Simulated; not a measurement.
System: LiOH (charge 0, triplet). 
Structure (B3LYP-D3(BJ)/def2-TZVP minimum search):
```xyz
3

Li    -1.0991    -0.9803    -0.4215
O      0.3506     0.3210     0.0318
H      0.4927     0.3729     1.0101
```
Charge 0, spin multiplicity 3.

Basis-set convergence of Hartree-Fock and MP2 correlation energies (hartree) with the program. Frozen core in correlated methods unless marked; unrestricted references for open shells; no spin-orbit coupling. Non-relativistic.

```
basis       functions      E(HF)  E(corr, MP2)
----------  ---------  ---------  ------------
def2-SVP           28  -82.76008      -0.15196
def2-TZVPP         64  -82.86189      -0.20096
def2-QZVPP        122  -82.86615      -0.21934
```

Question: Extrapolate the correlation energy of the two largest sets (X = 3 and 4) as X^-3.

Answer: E(corr) = (64·(-0.21934) - 27·(-0.20096))/37 = -0.2328 Eh, an estimate of the basis-set limit. The largest set recovers 94.2 % of it.
